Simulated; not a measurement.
Reactions of CH7FOSi2 (`CO[SiH](F)[SiH3]`).

Calculated with an electronic-structure code (gas phase, PBE0-D4/def2-TZVP geometries, no zero-point term in ΔE). CCSD(T)/CBS adds triple-zeta CCSD(T) − MP2 to the extrapolated MP2 energy (def2 sets, frozen cores). DFT in def2-TZVPP. def2 core potentials past Kr. For Mo, Se outer-core shells are correlated without core-valence functions, which leaves a few kJ/mol of doubt a bond. Scalar relativity is left out up to krypton. Each species was taken in one conformer, which may not be the lowest.

```
                                                                                         reaction  B2PLYP (kJ/mol)  MP2/CBS(def2) (kJ/mol)  PBE-D4 (kJ/mol)  ωB97M-V (kJ/mol)
            `CO[SiH](F)[SiH3]` + `[SiH3]C[SiH2][SeH]` → `F[SiH]([SiH3])C[SiH3]` + `CO[SiH2][SeH]`               15                      16               14                15
                          `CO[SiH](F)[SiH3]` + `O[SiH2][SeH]` → `O[SiH2][Se][SiH3]` + `CO[SiH2]F`              -74                     -90              -62               -77
`CO[SiH](F)[SiH3]` + `[CH3][Mo](=[S])(=[S])[Cl]` → `CO[SiH](C)[SiH3]` + `[F][Mo](=[S])(=[S])[Cl]`               36                      48               16                36
                           `CO[SiH](F)[SiH3]` + `CB(O)[SiH3]` → `CO[SiH2]F` + `CB(O)[SiH2][SiH3]`              -17                     -21              -16               -17
```

Question: Give the CCSD(T)/CBS values in the same order. (Estimate.)

Answer: Computed: 15, -77, 47, -18 kJ/mol.

Largest T1 diagnostic: 0.025, for `[CH3][Mo](=[S])(=[S])[Cl]`, so its coupled-cluster energy is less sure.

Wall-clock times of runs on species here (5 to 15 atoms): PBE-D4/def2-TZVPP single point (12 runs), 1.9 to 4.6 s each on 2 to 4 threads, plus one NVIDIA H100 GPU for 2 of the runs; PBE0-D4/def2-TZVP vibrational analysis (8 runs), 44 s to 3.1 min each on 2 to 4 threads. They ran on various AMD EPYC, Arm Neoverse and Intel Xeon processors (where recorded). Some hosts and some GPUs were shared with other jobs. The program was a development build.
